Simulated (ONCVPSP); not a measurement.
**PBE ONCV dataset for At, scalar-relativistic all-electron reference.**

Input for ONCVPSP 4.0.1:

```
# ATOM AND REFERENCE CONFIGURATION
# atsym  z   nc   nv     iexc    psfile
  At 85.00   10    5        4      upf
#
#   n    l    f
    1    0    2.00
    2    0    2.00
    2    1    6.00
    3    0    2.00
    3    1    6.00
    3    2   10.00
    4    0    2.00
    4    1    6.00
    4    2   10.00
    4    3   14.00
    5    0    2.00
    5    1    6.00
    5    2   10.00
    6    0    2.00
    6    1    5.00
#
# PSEUDOPOTENTIAL AND OPTIMIZATION
# lmax
    2
#
#   l,   rc,      ep,       ncon, nbas, qcut
    0    1.25    0.00    4    8    8.80
    1    1.60    0.00    4    7    8.20
    2    1.75    0.00    4    9    7.50
#
# LOCAL POTENTIAL
# lloc, lpopt,  rc(5),   dvloc0
    4    5    1.15   -1.00
#
# VANDERBILT-KLEINMAN-BYLANDER PROJECTORs
# l, nproj, debl
    0    2    3.50
    1    2    1.40
    2    2    0.60
#
# MODEL CORE CHARGE
# icmod, fcfact, rcfact
    1    0.30    0.00
#
# LOG DERIVATIVE ANALYSIS
# epsh1, epsh2, depsh
   -8.00    5.00    0.04
#
# OUTPUT GRID
# rlmax, drl
    6.00    0.01
#
# TEST CONFIGURATIONS
# ncnf
    4
# nvcnf
#   n    l    f
    5
    5    0    2.00
    5    1    6.00
    5    2   10.00
    6    0    2.00
    6    1    4.00
#
    5
    5    0    2.00
    5    1    6.00
    5    2   10.00
    6    0    2.00
    6    1    3.00
#
    5
    5    0    2.00
    5    1    6.00
    5    2   10.00
    6    0    2.00
    6    1    2.00
#
    5
    5    0    2.00
    5    1    5.00
    5    2   10.00
    6    0    2.00
    6    1    5.00
#
```

Command:

```bash
oncvpsp.x < At.dat > At.out
```

Resulting log (shortened: citation, most of the input echo, consistency checks and plot data are left out):

```
ONCVPSP  (Optimized Norm-Conservinng Vanderbilt PSeudopotential)
scalar-relativistic version 4.0.1

#   n    l    f        energy (Ha)
    1    0    2.00    -3.5259078E+03
    2    0    2.00    -6.3919968E+02
    2    1    6.00    -5.4342919E+02
    3    0    2.00    -1.5595694E+02
    3    1    6.00    -1.2879705E+02
    3    2   10.00    -1.0241923E+02
    4    0    2.00    -3.6733021E+01
    4    1    6.00    -2.7841904E+01
    4    2   10.00    -1.7958940E+01
    4    3   14.00    -7.1474261E+00
    5    0    2.00    -6.8546712E+00
    5    1    6.00    -4.2933708E+00
    5    2   10.00    -1.4561450E+00
    6    0    2.00    -7.1198927E-01
    6    1    5.00    -2.4501323E-01

Reference configufation results
  iterations    24
  all-electron total energy (Ha)   -2.28679255D+04

Begin loop to  construct optimized pseudo wave functions
and semi-local pseudopoentials for all angular momenta

Calculating optimized projector #   1

 for l=   0

    Fraction of norm inside rc  0.954411
    Optimizing pswf for qcut=   8.79 a_B^-1,  ecut=  38.64 Ha
    Residual kinetic energy error=  1.49D-04 Ha

    Energy error per electron        Cutoff
         Ha          eV             Ha
         0.01000     0.27211       27.61
         0.00100     0.02721       33.69
         0.00010     0.00272       46.99
         0.00001     0.00027      115.07

Calculating optimized projector #   2

 for l=   0

    Fraction of norm inside rc  0.106072
    Optimizing pswf for qcut=   8.79 a_B^-1,  ecut=  38.64 Ha
    Residual kinetic energy error=  2.60D-04 Ha

    Energy error per electron        Cutoff
         Ha          eV             Ha
         0.01000     0.27211       27.16
         0.00100     0.02721       34.62
         0.00010     0.00272       53.60
         0.00001     0.00027      135.16

Calculating optimized projector #   1

 for l=   1

    Fraction of norm inside rc  0.979078
    Optimizing pswf for qcut=   8.21 a_B^-1,  ecut=  33.73 Ha
    Residual kinetic energy error=  1.80D-07 Ha

    Energy error per electron        Cutoff
         Ha          eV             Ha
         0.01000     0.27211       18.19
         0.00100     0.02721       22.35
         0.00010     0.00272       26.01
         0.00001     0.00027       29.03

Calculating optimized projector #   2

 for l=   1

    Fraction of norm inside rc  0.105836
    Optimizing pswf for qcut=   8.21 a_B^-1,  ecut=  33.73 Ha
    Residual kinetic energy error=  8.94D-06 Ha

    Energy error per electron        Cutoff
         Ha          eV             Ha
         0.01000     0.27211       14.52
         0.00100     0.02721       18.76
         0.00010     0.00272       22.16
         0.00001     0.00027       33.27

WARNING wellstate: negative energy specified for n= 6 l=  2
WARNING scattering state with energy  0.25000000
WARNING will be used for the first projector

   Wellstate for l =  2  n =  6
     eigenvalue =   0.2500
     asymptotic potential =   0.7500
     half-point radius =  5.2510

Calculating optimized projector #   1

 for l=   2

    Fraction of norm inside rc  0.922587
    Optimizing pswf for qcut=   7.51 a_B^-1,  ecut=  28.18 Ha
    Residual kinetic energy error=  9.07D-05 Ha

    Energy error per electron        Cutoff
         Ha          eV             Ha
         0.01000     0.27211       20.70
         0.00100     0.02721       24.61
         0.00010     0.00272       28.03
         0.00001     0.00027       92.00

Calculating optimized projector #   2

 for l=   2

    Fraction of norm inside rc  0.045783
    Optimizing pswf for qcut=   7.51 a_B^-1,  ecut=  28.18 Ha
    Residual kinetic energy error=  2.49D-05 Ha

    Energy error per electron        Cutoff
         Ha          eV             Ha
         0.01000     0.27211       16.79
         0.00100     0.02721       22.04
         0.00010     0.00272       26.02
         0.00001     0.00027       32.04

Construct Vanderbilt / Kleinmman-Bylander projectors

B matrix Hermiticity error, ll=   0
   1   2    2.0296E-03

  Orthonormal projector coefficients  1.8435E+01  2.9862E+00

B matrix Hermiticity error, ll=   1
   1   2    8.3019E-04

  Orthonormal projector coefficients  9.3703E+00  1.6813E+00

B matrix Hermiticity error, ll=   2
   1   2    2.1105E-04

  Orthonormal projector coefficients  5.3830E+00 -2.8423E+00

Model core correction analysis
  based on d2Exc/dn_idn_j

d2excae - all-electron derivatives

   -3.280206D-02   -2.841371D-02   -1.861246D-02   -2.764094D-03
   -1.615266D-03
   -2.841581D-02   -2.784071D-02   -2.154899D-02   -3.304780D-03
   -1.424911D-03
   -1.863653D-02   -2.160739D-02   -2.167572D-02   -6.140139D-03
   -1.673885D-03
   -2.887971D-03   -3.693838D-03   -7.168190D-03   -8.435287D-03
   -2.532247D-03
   -1.698176D-03   -1.699794D-03   -2.531672D-03   -3.409241D-03
   -1.181990D-03

d2excps - pseudofunction derivatives with no core correction

   -4.876254D-02   -3.875325D-02   -2.137259D-02   -5.175054D-03
   -2.605059D-03
   -3.875643D-02   -3.440383D-02   -2.314212D-02   -4.949725D-03
   -2.182529D-03
   -2.139694D-02   -2.320061D-02   -2.349594D-02   -6.566372D-03
   -1.827069D-03
   -5.299239D-03   -5.339135D-03   -7.595366D-03   -8.767629D-03
   -2.684211D-03
   -2.688182D-03   -2.457658D-03   -2.685658D-03   -3.562220D-03
   -1.249287D-03

rms 2nd derivative error    4.715908E-03

Polynomial model core charge

d2excps - pseudofunction derivatives with core correction

   -2.850056D-02   -2.602893D-02   -1.796412D-02   -2.363698D-03
   -1.356240D-03
   -2.603102D-02   -2.543073D-02   -2.059100D-02   -3.265952D-03
   -1.318998D-03
   -1.798813D-02   -2.064930D-02   -2.278970D-02   -6.143775D-03
   -1.581582D-03
   -2.487491D-03   -3.654872D-03   -7.171650D-03   -8.341817D-03
   -2.509122D-03
   -1.439093D-03   -1.593785D-03   -2.439232D-03   -3.386166D-03
   -1.163166D-03

rms 2nd derivative error    1.266654E-03

Pseudoatom total energy -264.446267

Diagnostic tests using Vanderbilt-Kleinman-Bylander pseudopotentials
  1 or more projectors used as specified by nproj input data

   l    rcore       rmatch      e in        delta e   norm test  slope test

   0   1.2531687   1.2912176  -6.8546712   0.0000148   1.0003925   1.0003714
   0   1.2531687   1.2912176  -0.7119893   0.0000297   1.0001127   1.0000884

   1   1.6014993   1.6501243  -4.2933708   0.0000071   1.0003243   1.0003064
   1   1.6014993   1.6501243  -0.2450132   0.0000095   1.0000580   1.0000422

   2   1.7518481   1.8050380  -1.4561450  -0.0000161   1.0002263   1.0002327
   2   1.7518481   1.8050380   0.2500000  -0.0000048   1.0003187   1.0003187

 Testing for bound ghosts
   n   l    E NL Schr. Eq   E Basis Diag.   E Cutoff

   1   0       -6.854656       -6.854655    168.71
   2   0       -0.711960       -0.676058    168.71

   2   1       -4.293364       -4.293363     87.99
   3   1       -0.245004       -0.212519     87.99

   3   2       -1.456161       -1.456156    145.04

 Testing for highly-localized positive-energy ghosts
       l    <radius>/rc     E Basis Diag.   E Cutoff

       0        0.638687       10.094491    168.71  WARNING - GHOST(+)

Test configuration 0

   n   l     f        eae           eps        diff
   1   0  2.0000-3525.90782463
   2   0  2.0000 -639.19967715
   2   1  6.0000 -543.42919393
   3   0  2.0000 -155.95694327
   3   1  6.0000 -128.79705106
   3   2 10.0000 -102.41922973
   4   0  2.0000  -36.73302083
   4   1  6.0000  -27.84190442
   4   2 10.0000  -17.95893962
   4   3 14.0000   -7.14742611
   5   0  2.0000   -6.85467115   -6.85465634    1.48D-05
   5   1  6.0000   -4.29337083   -4.29336369    7.15D-06
   5   2 10.0000   -1.45614503   -1.45616118   -1.61D-05
   6   0  2.0000   -0.71198927   -0.71195955    2.97D-05
   6   1  5.0000   -0.24501323   -0.24500378    9.45D-06

    Total energies and differences
      AE_ref= -2.28679255D+04  AE_tst= -2.28679255D+04  dif=  0.00D+00
      PS_ref= -2.64446267D+02  PS_tst= -2.64446267D+02  dif= -1.42D-12
      PSP excitation error=  1.42D-12

Test configuration 1

   n   l     f        eae           eps        diff
   1   0  2.0000-3526.24160314
   2   0  2.0000 -639.53243997
   2   1  6.0000 -543.76203801
   3   0  2.0000 -156.28927507
   3   1  6.0000 -129.12938795
   3   2 10.0000 -102.75155250
   4   0  2.0000  -37.06503413
   4   1  6.0000  -28.17387823
   4   2 10.0000  -18.29086013
   4   3 14.0000   -7.47928681
   5   0  2.0000   -7.18556104   -7.18602520   -4.64D-04
   5   1  6.0000   -4.62401793   -4.62433526   -3.17D-04
   5   2 10.0000   -1.78542572   -1.78541831    7.41D-06
   6   0  2.0000   -1.02410214   -1.02409002    1.21D-05
   6   1  4.0000   -0.53167626   -0.53167735   -1.09D-06

    Total energies and differences
      AE_ref= -2.28679255D+04  AE_tst= -2.28675402D+04  dif=  3.85D-01
      PS_ref= -2.64446267D+02  PS_tst= -2.64060781D+02  dif=  3.85D-01
      PSP excitation error= -1.82D-04

Test configuration 2

   n   l     f        eae           eps        diff
   1   0  2.0000-3526.62044434
   2   0  2.0000 -639.90940114
   2   1  6.0000 -544.13914219
   3   0  2.0000 -156.66541261
   3   1  6.0000 -129.50553268
   3   2 10.0000 -103.12767897
   4   0  2.0000  -37.44053112
   4   1  6.0000  -28.54929243
   4   2 10.0000  -18.66616850
   4   3 14.0000   -7.85447894
   5   0  2.0000   -7.55881277   -7.56019762   -1.38D-03
   5   1  6.0000   -4.99670700   -4.99764802   -9.41D-04
   5   2 10.0000   -2.15545768   -2.15541503    4.26D-05
   6   0  2.0000   -1.36852971   -1.36858472   -5.50D-05
   6   1  3.0000   -0.84792183   -0.84797090   -4.91D-05

    Total energies and differences
      AE_ref= -2.28679255D+04  AE_tst= -2.28668529D+04  dif=  1.07D+00
      PS_ref= -2.64446267D+02  PS_tst= -2.63373098D+02  dif=  1.07D+00
      PSP excitation error= -5.50D-04

Test configuration 3

   n   l     f        eae           eps        diff
   1   0  2.0000-3527.03698057
   2   0  2.0000 -640.32310188
   2   1  6.0000 -544.55305339
   3   0  2.0000 -157.07784334
   3   1  6.0000 -129.91797240
   3   2 10.0000 -103.54009837
   4   0  2.0000  -37.85194815
   4   1  6.0000  -28.96057619
   4   2 10.0000  -19.07728653
   4   3 14.0000   -8.26541695
   5   0  2.0000   -7.96669666   -7.96951987   -2.82D-03
   5   1  6.0000   -5.40363414   -5.40555683   -1.92D-03
   5   2 10.0000   -2.55825680   -2.55818767    6.91D-05
   6   0  2.0000   -1.73768693   -1.73789475   -2.08D-04
   6   1  2.0000   -1.18711468   -1.18728215   -1.67D-04

    Total energies and differences
      AE_ref= -2.28679255D+04  AE_tst= -2.28658376D+04  dif=  2.09D+00
      PS_ref= -2.64446267D+02  PS_tst= -2.62357192D+02  dif=  2.09D+00
      PSP excitation error= -1.17D-03

Test configuration 4

   n   l     f        eae           eps        diff
   1   0  2.0000-3526.64363410
   2   0  2.0000 -639.90735340
   2   1  6.0000 -544.13881808
   3   0  2.0000 -156.65193493
   3   1  6.0000 -129.49213052
   3   2 10.0000 -103.11415377
   4   0  2.0000  -37.41852917
   4   1  6.0000  -28.52609574
   4   2 10.0000  -18.64131927
   4   3 14.0000   -7.82690255
   5   0  2.0000   -7.47743766   -7.49558005   -1.81D-02
   5   1  5.0000   -4.88985541   -4.90507746   -1.52D-02
   5   2 10.0000   -2.00023587   -1.99844439    1.79D-03
   6   0  2.0000   -1.11026891   -1.11090990   -6.41D-04
   6   1  5.0000   -0.58119705   -0.58165314   -4.56D-04

    Total energies and differences
      AE_ref= -2.28679255D+04  AE_tst= -2.28633447D+04  dif=  4.58D+00
      PS_ref= -2.64446267D+02  PS_tst= -2.59852559D+02  dif=  4.59D+00
      PSP excitation error= -1.29D-02
```

The run took about 5.9 s on one core of a shared server CPU.
